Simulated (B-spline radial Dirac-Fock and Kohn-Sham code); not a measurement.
Calculated with an atomic code on a B-spline grid, using independent-particle photoionisation in a Dirac-Hartree-Slater potential with a Latter tail, all multipoles, thresholds from Dirac-Fock ΔSCF. Kinetic energies are from the vacuum level. Open shells are spread statistically over j, without multiplet splitting. Without correlation, outer binding energies are uncertain by a few eV, most for open f shells.

**Question.** A free atom or ion in its tabulated ground configuration is ionised with 1680 eV photons and gives these photoelectron lines. Identify it and assign the lines.

| kinetic energy (eV) | relative cross section |
| --- | --- |
| 563.9 | 38.3 |
| 711.3 | 51.9 |
| 731.4 | 100.0 |
| 1538.1 | 6.4 |
| 1584.4 | 5.2 |
| 1587.0 | 10.0 |
| 1662.5 | 1.3 |
| 1662.8 | 1.9 |

**Answer.** Cu⁺, [Ar] 3d10. Binding energies are hν less the kinetic energy: 2s 1116.1 eV, 2p1/2 968.7 eV, 2p3/2 948.6 eV, 3s 141.9 eV, 3p1/2 95.56 eV, 3p3/2 93.04 eV, 3d3/2 17.47 eV, 3d5/2 17.22 eV.

**Question.** A free atom or ion in its tabulated ground configuration is ionised with 1000 eV photons and gives these photoelectron lines. Identify it and assign the lines.

```
kinetic energy (eV)  relative cross section
              639.4                    21.9
              711.5                    24.4
              738.2                    55.7
              857.9                    68.4
              862.6                   100.0
              948.8                     4.1
              970.4                     3.7
              973.9                     7.8
              994.3                    11.5
              994.9                    14.7
              995.3                    0.41
```

**Answer.** Sm, [Xe] 4f6 6s2. Binding energies are hν less the kinetic energy: 4s 360.6 eV, 4p1/2 288.5 eV, 4p3/2 261.8 eV, 4d3/2 142.1 eV, 4d5/2 137.4 eV, 5s 51.21 eV, 5p1/2 29.59 eV, 5p3/2 26.06 eV, 4f5/2 5.68 eV, 4f7/2 5.14 eV, 6s 4.68 eV.

**Question.** A free atom or ion in its tabulated ground configuration is ionised with 672 eV photons and gives these photoelectron lines. Identify it and assign the lines.

| kinetic energy (eV) | relative cross section |
| --- | --- |
| 56.06 | 50.5 |
| 64.48 | 100.0 |
| 561.4 | 4.4 |
| 595.5 | 4.5 |
| 596.5 | 8.9 |
| 643.2 | 0.67 |
| 643.3 | 0.99 |

**Answer.** Cr²⁺, [Ar] 3d4. Binding energies are hν less the kinetic energy: 2p1/2 615.9 eV, 2p3/2 607.5 eV, 3s 110.6 eV, 3p1/2 76.53 eV, 3p3/2 75.52 eV, 3d3/2 28.81 eV, 3d5/2 28.72 eV.

**Question.** A free atom or ion in its tabulated ground configuration is ionised with Ag Lα (2984.4 eV) photons and gives these photoelectron lines. Identify it and assign the lines.

| kinetic energy (eV) | relative cross section |
| --- | --- |
| 580.5 | 10.7 |
| 801.7 | 9.4 |
| 1303.0 | 48.7 |
| 1646.3 | 67.7 |
| 1732.5 | 97.6 |
| 2185.5 | 80.5 |
| 2209.4 | 100.0 |
| 2362.9 | 4.0 |
| 2458.4 | 3.8 |
| 2591.3 | 14.3 |
| 2731.7 | 15.5 |
| 2751.4 | 21.7 |
| 2849.4 | 0.92 |
| 2882.4 | 0.80 |
| 2907.2 | 2.5 |
| 2912.6 | 10.5 |
| 2915.9 | 12.8 |
| 2940.8 | 0.17 |
| 2942.2 | 0.23 |

**Answer.** Db⁴⁺, [Rn] 5f14 6d1. Binding energies are hν less the kinetic energy: 4s 2403.9 eV, 4p1/2 2182.7 eV, 4p3/2 1681.4 eV, 4d3/2 1338.1 eV, 4d5/2 1251.9 eV, 4f5/2 798.9 eV, 4f7/2 775.0 eV, 5s 621.5 eV, 5p1/2 526.0 eV, 5p3/2 393.1 eV, 5d3/2 252.7 eV, 5d5/2 233.0 eV, 6s 135.0 eV, 6p1/2 102.0 eV, 6p3/2 77.22 eV, 5f5/2 71.79 eV, 5f7/2 68.54 eV, 6d3/2 43.58 eV, 6d5/2 42.20 eV.
